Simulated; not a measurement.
```yaml
crystal:
  periodic: [false, false, false]
  atoms:
    - {symbol: Ir, position_ang: [-0.575099, -0.556054, 0.369212]}
    - {symbol: Ge, position_ang: [1.480765, 0.372871, 2.110205]}
    - {symbol: Ge, position_ang: [-0.907055, 1.758277, 1.261140]}
    - {symbol: Ge, position_ang: [-0.430043, -1.860493, -1.949335]}
    - {symbol: Ge, position_ang: [1.309993, 1.830931, -0.096792]}
    - {symbol: Ge, position_ang: [0.154618, 0.688374, -2.356168]}
    - {symbol: Ge, position_ang: [-2.262815, -0.083295, -1.364843]}
    - {symbol: Ge, position_ang: [-0.500772, -1.292513, 2.620829]}
    - {symbol: Ge, position_ang: [1.730417, -0.858088, -0.594258]}
basis:
  gaussian: {orbitals: def2-TZVPD, initial_orbitals: start.molden}
total_charge: -1
magnetization: {spin_polarized: true, initial_magnetization: 4}
hamiltonian: {xc: pbe0, dispersion: d4}
scf: {omitted_lower_state_checks: [starts]}
output: {orbitals: {seedname: orbitals}}
```

The file start.molden holds the orbitals of an earlier run on this structure, at another level or in another basis.

```sh
$ dft run in.yaml --threads 6 --pin off --events-out ev --progress --plain --max-ram 7833MiB
```

(1) Does this run fit into the memory that it is given?

Answers

(1) No. It has 475 basis functions, and the program plans for 12 GiB where 8 GiB are given.

Timing: the PBE0-D4/def2-TZVPD single point behind this (9 atoms in its input) lasted 16 s of wall time on 6 threads of Intel Xeon at 2.5 GHz. The host was shared with other jobs. The program was a development build.
